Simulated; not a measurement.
The californium ion Cf2+, configuration [Rn] 5f10.

All-electron calculation, Dirac Kohn-Sham, PBE, spin-unpolarised, spherical densities, finite nucleus; open shells fill j = l - 1/2 first; Fermi nuclear charge, rms radius 5.84 fm (estimated from 0.836 A^(1/3) + 0.57 fm). Program: a radial shooting solver on a logarithmic mesh with Libxc functionals.

Energy parts (hartree):
| part | energy |
|---|---|
| total | -33074.9574 |
| kinetic | 41980.6936 |
| electron-nucleus | -86697.3824 |
| Hartree | 12180.7188 |
| exchange-correlation | -538.9874 |

Orbitals (lengths in bohr, moments of r in powers of bohr; r(max) is where P^2 peaks):
| orbital | occ. | eigenvalue (hartree) | <r^2> | r(max) | <r> | small-component weight |
|---|---|---|---|---|---|---|
| 1s1/2 | 2 | -4965.589 | 0.0002182 | 0.007213 | 0.01240 | 1.48e-01 |
| 2s1/2 | 2 | -950.7825 | 0.003177 | 0.04398 | 0.05117 | 3.53e-02 |
| 2p1/2 | 2 | -920.1643 | 0.002152 | 0.03075 | 0.04100 | 3.55e-02 |
| 2p3/2 | 4 | -726.6488 | 0.003309 | 0.04050 | 0.05208 | 2.92e-02 |
| 3s1/2 | 2 | -245.1250 | 0.02061 | 0.1246 | 0.1336 | 1.22e-02 |
| 3p1/2 | 2 | -230.8440 | 0.01836 | 0.1148 | 0.1250 | 1.22e-02 |
| 3p3/2 | 4 | -185.5211 | 0.02440 | 0.1340 | 0.1448 | 1.03e-02 |
| 3d3/2 | 4 | -162.9132 | 0.01816 | 0.1025 | 0.1244 | 1.02e-02 |
| 3d5/2 | 6 | -154.0703 | 0.01974 | 0.1075 | 0.1301 | 9.79e-03 |
| 4s1/2 | 2 | -65.03276 | 0.09429 | 0.2764 | 0.2887 | 4.55e-03 |
| 4p1/2 | 2 | -58.40860 | 0.09317 | 0.2716 | 0.2858 | 4.45e-03 |
| 4p3/2 | 4 | -46.22027 | 0.1192 | 0.3081 | 0.3240 | 3.73e-03 |
| 4d3/2 | 4 | -35.70838 | 0.1167 | 0.2949 | 0.3182 | 3.52e-03 |
| 4d5/2 | 6 | -33.52050 | 0.1247 | 0.3050 | 0.3293 | 3.35e-03 |
| 4f5/2 | 6 | -19.67209 | 0.1142 | 0.2557 | 0.3132 | 3.01e-03 |
| 4f7/2 | 8 | -19.07253 | 0.1179 | 0.2600 | 0.3185 | 2.94e-03 |
| 5s1/2 | 2 | -15.17667 | 0.3898 | 0.5649 | 0.5903 | 1.55e-03 |
| 5p1/2 | 2 | -12.47255 | 0.4169 | 0.5772 | 0.6091 | 1.45e-03 |
| 5p3/2 | 4 | -9.37873 | 0.5342 | 0.6505 | 0.6898 | 1.18e-03 |
| 5d3/2 | 4 | -5.40989 | 0.6536 | 0.6916 | 0.7585 | 9.72e-04 |
| 5d5/2 | 6 | -4.95040 | 0.7028 | 0.7149 | 0.7864 | 9.13e-04 |
| 5f5/2 | 6 | -0.69367 | 1.687 | 0.8644 | 1.167 | 4.60e-04 |
| 5f7/2 | 4 | -0.63417 | 1.829 | 0.8830 | 1.211 | 4.34e-04 |
| 6s1/2 | 2 | -2.57020 | 1.911 | 1.191 | 1.307 | 3.71e-04 |
| 6p1/2 | 2 | -1.77600 | 2.394 | 1.293 | 1.458 | 2.95e-04 |
| 6p3/2 | 4 | -1.29996 | 3.351 | 1.508 | 1.724 | 2.08e-04 |
| 6d3/2 | 0 | -0.49792 | 7.932 | 2.095 | 2.618 | 8.33e-05 |
| 6d5/2 | 0 | -0.47035 | 8.752 | 2.211 | 2.753 | 7.43e-05 |
| 7s1/2 | 0 | -0.56336 | 12.22 | 2.979 | 3.312 | 5.68e-05 |
| 7p1/2 | 0 | -0.41031 | 17.18 | 3.523 | 3.924 | 4.09e-05 |
| 7p3/2 | 0 | -0.35127 | 22.13 | 4.040 | 4.455 | 3.39e-05 |

The highest occupied level is 5f7/2 at -17.257 eV. For comparison, the ionisation energy in NIST's Atomic Spectra Database is 22.4 eV (semi-empirical). In exact Kohn-Sham theory the highest level is minus the ionisation energy, but local and semilocal functionals leave it too shallow, through self-interaction and a potential that decays too fast; potentials with the right tail come closer.

Beside tabulated values, note that spin-unpolarised runs miss the spin-polarisation part of the exchange energy of open shells.

Cost: the run behind this took 0.28 s of wall time on one thread (processor not recorded).
